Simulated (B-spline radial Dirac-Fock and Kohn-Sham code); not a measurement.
Md¹⁰⁺: M5-N67N67 lines in intermediate coupling

System: Md¹⁰⁺ in the configuration 1s2 2s2 2p6 3s2 3p6 3d10 4s2 4p6 4d10 4f14 5s2 5p6 5d10 5f5 6s2 6p6.

The run's input, task.json:

```json
{"items": [{
  "Z": 101,
  "q": 10,
  "cfg": [[1, 0, 2], [2, 0, 2], [2, 1, 6], [3, 0, 2], [3, 1, 6], [3, 2, 10], [4, 0, 2], [4, 1, 6], [4, 2, 10], [4, 3, 14], [5, 0, 2], [5, 1, 6], [5, 2, 10], [5, 3, 5], [6, 0, 2], [6, 1, 6]],
  "A": 258,
  "rrms": 5.8921,
  "do": ["binding", "quiet", "double"]
}]}
```

Launch: `python xray_run.py task.json out`

Model: Dirac-Fock energy differences between relaxed states, corrected for Breit and QED terms. Program: a B-spline atomic structure program. The two-hole levels come from diagonalising the Coulomb interaction among the jj configurations; intensities are independent-particle Coulomb rates. Kinetic energies are from the vacuum level. Correlation energy is missing from these numbers. Open outer shells are spectators and are not coupled to the holes.

| kinetic energy (eV) | J | leading jj holes (weight) | leading LS term (weight) |
| --- | --- | --- | --- |
| 3109.8 | 0 | N6N6 (0.96) | ¹S0 (0.63) |
| 3123.9 | 2 | N6N6 (0.96) | ¹D2 (0.46) |
| 3129.7 | 4 | N6N6 (1.00) | ³H4 (0.69) |
| 3137.7 | 1 | N6N7 (1.00) | ³P1 (1.00) |
| 3139.7 | 6 | N6N7 (0.98) | ¹I6 (0.94) |
| 3141.5 | 2 | N6N7 (0.94) | ³P2 (0.58) |
| 3147.3 | 3 | N6N7 (1.00) | ³F3 (1.00) |
| 3147.8 | 4 | N6N7 (1.00) | ¹G4 (0.36) |
| 3149.7 | 0 | N7N7 (0.96) | ³P0 (0.63) |
| 3150.0 | 5 | N6N7 (1.00) | ³H5 (1.00) |
| 3160.2 | 2 | N7N7 (0.98) | ¹D2 (0.53) |
| 3166.6 | 4 | N7N7 (1.00) | ³F4 (0.60) |
| 3168.3 | 6 | N7N7 (0.98) | ³H6 (0.94) |

The intensity is shared as follows: 3139.7 eV 42.2 %, 3168.3 eV 22.3 %, 3150.0 eV 9.3 %, 3166.6 eV 9.2 %, 3147.8 eV 6.6 %, 3160.2 eV 3.5 %, 3147.3 eV 2.8 %, 3141.5 eV 1.5 %, 3123.9 eV 1.0 %, 3129.7 eV 0.7 %, 3149.7 eV 0.5 %, 3137.7 eV 0.3 %, 3109.8 eV 0.2 %.

The strongest line, by its leading LS label ¹I6, lies at 3139.7 eV. The mean weight of the leading component is 0.98 in jj and 0.72 in LS coupling, so jj labels describe these levels better.

Values without a named source are computed, but for edge energies of neutral atoms, which are taken from tables.
